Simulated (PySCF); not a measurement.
Symmetry of computed structures. The calculation used PySCF 2.14.0, PBE0-D3(BJ)/def2-SVP geometry optimisation, gas phase, def2 core potentials past Kr. The symmetry is that of the one conformer found, every atom within 0.08 Å of its image; none is proved a minimum here.

(1) `[CH3:1][CH2:2][CH2:3][CH2:4][I:5]` with C1–C2–C3–C4 180°, C2–C3–C4–I5 180°: symmetry, top, dipole?

(2) Point group, rotor type and polarity of `[H]/[P:5]=[C:3](\[CH:2]=[CH2:1])[F:4]` with C1–C2–C3–F4 0°?

(3) What symmetry has `[CH3:1][N:2]([CH3:3])/[CH:4]=[CH:5]/[CH:6]=[N+:7]([CH3:8])[CH3:9]` (charge +1) with C4–C5–C6–N7 180°, H–C1–N2–C3 -59° (nearest H), H–C3–N2–C1 0° (nearest H), H–C8–N7–C6 60° (nearest H)?

(4) trimethylamine trifluoroborane (`C[N+](C)(C)[B-](F)(F)F`): symmetry, top, dipole?

(5) Point group, rotor type and polarity of [Cu(CO)2]+ (`[O+]#[C-]->[Cu+]<-[C-]#[O+]`)?

Answers

(1) Cs; near-prolate asymmetric top; symmetry number 1; 2 operations, which sort the 14 atoms into 10 sets; dipole 2.12 D, in the ab plane, which is the mirror; A, B, C = 15347, 727.2, 706.5 MHz.

(2) Cs; asymmetric top; symmetry number 1; 2 operations, which sort the 9 atoms into 9 sets; dipole 2.20 D, in the ab plane, which is the mirror; heavy atoms equivalent by symmetry: none.

(3) C2v; near-prolate asymmetric top; symmetry number 2; 4 operations, which sort the 24 atoms into 11 sets; dipole about the centre of mass 0.36 D, along b, the twofold axis; A, B, C = 4377, 615.6, 547.3 MHz; heavy atoms equivalent by symmetry: C1/C9, N2/N7, C3/C8, C4/C6.

(4) C3v; prolate symmetric top; symmetry number 3; 6 operations, which sort the 17 atoms into 6 sets; dipole 5.95 D, along the axis; A, B, C = 2486, 1785, 1784 MHz.

(5) D∞h; linear; symmetry number 2; dipole about the centre of mass forbidden by symmetry (computed 0.01 D).

Run times: 5 timed runs behind this (PBE0-D3(BJ)/def2-SVP geometry optimisation; inputs of 5 to 24 atoms) took 8.9 s to 2.1 min of wall time each (median 36 s), on one thread of Arm Neoverse V1 or Arm Neoverse V2 (where recorded). Some hosts were shared with other jobs, which can slow a run.
